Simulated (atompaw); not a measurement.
# Plane-wave convergence, PAW (atompaw) potential for titanium

* Element: Ti
* Generator: atompaw 4.2.0.5
* Type: PAW
* Functional: PBE
* Relativity: scalar-relativistic
* Frozen core: [Ne]
* Valence charge: 12
* Reference configuration: 3s2 3p6 3d2.5 4s1.5 4p0
* Partial waves: 3s (bound); 4s (bound); 3p (bound); 4p (bound, empty); 3d (bound); 3d channel at 0.1 Ry
* Local potential: bessel scheme, radius 1.35 bohr
* Core correction: smooth core density matched at 1.10 bohr
* Augmentation charge: gaussian compensation charge, radius 1.45 bohr; PAW radius 2.00 bohr; waves and projectors: bloechl

The pseudo-atom Hamiltonian at the reference potential is diagonalised in spherical Bessel functions j_l(qr) that vanish at 20 bohr, with q² up to the cutoff. All-electron valence levels (Ry): 3s -4.4641, 4s -0.2971, 3p -2.7234, 4p -0.0924, 3d -0.2122.

Task: How do the lowest levels (Ry) of each channel move with the cutoff, and are there ghosts?

Result:

```csv
cutoff (Ry),s #1,s #2,p #1,p #2,d #1,f #1,f #2,Σ f·Δε (mRy)
8,-4.1784,-0.2665,-1.9825,-0.0550,0.0162,0.1020,0.2197,5633.2
12,-4.3911,-0.2887,-2.4088,-0.0716,-0.0728,0.1020,0.2197,2394.8
21,-4.4618,-0.2968,-2.6820,-0.0876,-0.1925,0.1020,0.2197,302.8
30,-4.4641,-0.2971,-2.7200,-0.0917,-0.2094,0.1020,0.2197,27.2
45,-4.4641,-0.2971,-2.7233,-0.0923,-0.2121,0.1020,0.2197,0.4
55,-4.4641,-0.2971,-2.7234,-0.0924,-0.2122,0.1020,0.2197,0.1
400,-4.4641,-0.2971,-2.7234,-0.0924,-0.2122,0.1020,0.2197,0.0
```

Result: no extra level below or beside the all-electron valence levels (s, p, d, f tested); 10 mRy is reached at 35 Ry and 1 mRy at 45 Ry.

Time and hardware: the atompaw run behind this took 9 s of wall time on one thread (processor not recorded).
